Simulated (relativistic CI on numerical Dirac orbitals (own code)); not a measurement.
## Level scheme of Es25+

Method of calculation: Dirac-Coulomb-Breit CI, orbitals from a KLI potential per configuration, a model potential for QED, unscaled Slater integrals (own radial code, finite nucleus).

Configurations in the expansion (outside the closed core [Kr] 4d10 4f14): 5s2.5p6.5d6, 5s2.5p6.5d5.5f, 5s2.5p5.5d7, 5s2.5p6.5d5.6s, 5s2.5p6.5d5.5g, 5s.5p6.5d7, 5s2.5p5.5d6.5f, 5s2.5p6.5d5.6p, 5s2.5p6.5d4.5f.6s, 5s2.5p5.5d6.5g, 5s2.5p6.5d4.6s.6p, 5s.5p6.5d6.5f, 5s2.5p6.5d5.7s, 5s2.5p6.5d5.8s, 5s2.5p6.5d4.6s2, 5s2.5p6.5d3.5f.6s2, 5s2.5p6.5d3.5g.6s2, 5s2.5p5.5d4.5f.6s2, 5p6.5d8, 5p5.5d9, 5p5.5d8.5f. Double excitations out of closed p, d and f shells are left out; levels of such configurations are missing from the list, as are those of other unlisted configurations, and high levels can miss mixing partners. These lack a partner that the ground configuration has and come out too high: 5s2.5p5.5d6.5g.

The lowest level is 5s2.5p6.5d6 3F_4, with 39 % of that term; Hund's rules for 5s2.5p6.5d6 give 5D with J = 4, of which the calculation keeps J, while another term leads.

| No. | Configuration | Term | J | E (eV) | % | Landé g | Lifetime (s) |
| --- | --- | --- | --- | --- | --- | --- | --- |
| 1 | 5s2.5p6.5d6 | 3F | 4 | 0.000 | 39 | 1.255 |  |
| 2 | 5s2.5p6.5d6 | 3P | 2 | 2.080 | 38 | 1.274 | 1.74e+02 |
| 3 | 5s2.5p6.5d6 | 3P | 0 | 7.252 | 53 |  | 5.13e-01 |
| 4 | 5s2.5p6.5d6 | 5D | 3 | 14.512 | 63 | 1.361 | 2.39e-05 |
| 5 | 5s2.5p6.5d6 | 5D | 4 | 15.005 | 44 | 1.179 | 2.55e-05 |
| 6 | 5s2.5p6.5d6 | 5D | 1 | 15.958 | 48 | 1.280 | 2.14e-05 |
| 7 | 5s2.5p6.5d6 | 3G | 5 | 17.180 | 60 | 1.132 | 1.11e-04 |
| 8 | 5s2.5p6.5d6 | 3H | 6 | 17.275 | 66 | 1.108 | 1.89e-01 |
| 9 | 5s2.5p6.5d6 | 3F | 2 | 19.097 | 48 | 0.976 | 3.68e-05 |
| 10 | 5s2.5p6.5d6 | 3D | 3 | 19.466 | 29 | 1.055 | 5.17e-05 |
| 11 | 5s2.5p6.5d6 | 3P | 0 | 21.748 | 68 |  | 5.33e-04 |
| 12 | 5s2.5p6.5d6 | 3P | 1 | 22.964 | 63 | 1.209 | 5.19e-05 |
| 13 | 5s2.5p6.5d6 | 1G | 4 | 23.253 | 42 | 1.050 | 5.33e-04 |
| 14 | 5s2.5p6.5d6 | 3D | 2 | 23.256 | 33 | 1.135 | 1.32e-04 |
| 15 | 5s2.5p6.5d6 | 3F | 3 | 23.751 | 56 | 1.070 | 6.79e-05 |
| 16 | 5s2.5p6.5d6 | 5D | 2 | 31.059 | 60 | 1.443 | 1.01e-05 |
| 17 | 5s2.5p6.5d6 | 5D | 0 | 32.045 | 61 |  | 9.12e-06 |
| 18 | 5s2.5p6.5d6 | 3H | 4 | 32.786 | 41 | 1.104 | 1.22e-05 |
| 19 | 5s2.5p6.5d6 | 5D | 3 | 33.502 | 29 | 1.202 | 1.34e-05 |
| 20 | 5s2.5p6.5d6 | 3H | 5 | 33.858 | 60 | 1.097 | 2.21e-05 |
| 21 | 5s2.5p6.5d6 | 1I | 6 | 34.897 | 66 | 1.054 | 3.48e-05 |
| 22 | 5s2.5p6.5d6 | 3F | 3 | 35.544 | 43 | 0.978 | 1.97e-05 |
| 23 | 5s2.5p6.5d6 | 3D | 1 | 36.165 | 49 | 1.004 | 1.59e-05 |
| 24 | 5s2.5p6.5d6 | 1G | 4 | 36.945 | 52 | 1.047 | 2.39e-05 |
| 25 | 5s2.5p6.5d6 | 3F | 2 | 37.239 | 34 | 1.049 | 2.12e-05 |
| 26 | 5s2.5p6.5d6 | 3F | 2 | 40.671 | 66 | 0.894 | 1.29e-05 |
| 27 | 5s2.5p6.5d6 | 3F | 4 | 41.494 | 63 | 1.165 | 2.01e-05 |
| 28 | 5s2.5p6.5d6 | 1D | 2 | 46.254 | 78 | 1.021 | 2.10e-05 |
| 29 | 5s2.5p6.5d6 | 3P | 1 | 49.724 | 63 | 1.499 | 5.52e-06 |
| 30 | 5s2.5p6.5d6 | 1S | 0 | 51.041 | 78 |  | 1.38e-05 |
| 31 | 5s2.5p6.5d6 | 1G | 4 | 53.136 | 40 | 1.034 | 7.99e-06 |
| 32 | 5s2.5p6.5d6 | 3P | 2 | 54.561 | 32 | 1.190 | 8.50e-06 |
| 33 | 5s2.5p6.5d6 | 3F | 3 | 54.953 | 39 | 1.069 | 9.29e-06 |
| 34 | 5s2.5p6.5d6 | 3P | 0 | 70.509 | 58 |  | 4.18e-06 |
| 35 | 5p5.5d7(4F) | 5G° | 6 | 136.476 | 66 | 1.272 | 2.80e-10 |
| 36 | 5p5.5d7(2G) | 3G° | 5 | 138.405 | 41 | 1.241 | 6.77e-11 |
| 37 | 5p5.5d7(2P) | 3D° | 3 | 138.732 | 50 | 1.248 | 1.12e-10 |
| 38 | 5p5.5d7(2D) | 3P° | 0 | 138.856 | 57 |  | 2.71e-10 |
| 39 | 5p5.5d7(2P) | 3P° | 2 | 141.398 | 29 | 1.277 | 4.39e-11 |
| 40 | 5p5.5d7(2D) | 3F° | 4 | 141.829 | 34 | 1.276 | 4.48e-11 |
| 41 | 5p5.5d7(2D) | 3F° | 4 | 144.341 | 37 | 1.228 | 7.71e-11 |
| 42 | 5p5.5d7(2D) | 3P° | 2 | 144.352 | 34 | 1.267 | 1.26e-10 |
| 43 | 5p5.5d7(2P) | 3D° | 3 | 144.685 | 18 | 1.257 | 2.84e-11 |
| 44 | 5p5.5d7(2D) | 3P° | 1 | 145.500 | 19 | 1.263 | 2.47e-11 |
| 45 | 5p5.5d7(2D) | 3D° | 3 | 148.129 | 40 | 1.240 | 3.40e-11 |

Energies count from the lowest computed level; ° marks odd parity; lifetimes are radiative, by E1, M1, E2, M2, E3 decay to levels of this space only. Percentages are summed over parent terms; the parents shown are those of the largest component, closed shells are left out there.

The mean weight of the leading LS term, summed over parents, in these 45 levels is 49 %, and that of the leading jj configuration (from the same eigenvectors) 91 %, so jj coupling describes them better and the LS labels are nominal.

At this charge energies of transitions that change n are usually good to better than 1 %, and those within a shell (Δn = 0) to a few per cent. Terms inside the open d or f shell come out 10 to 20 % too wide with unscaled integrals.

LS names give the leading component of a level, which can be under half, so a name can repeat, a term be missing and a line seem to break the LS rules.

Run time: the calculation behind this took 18 s of wall time on one thread of Arm Neoverse V1. The host was shared, so the time is rough.
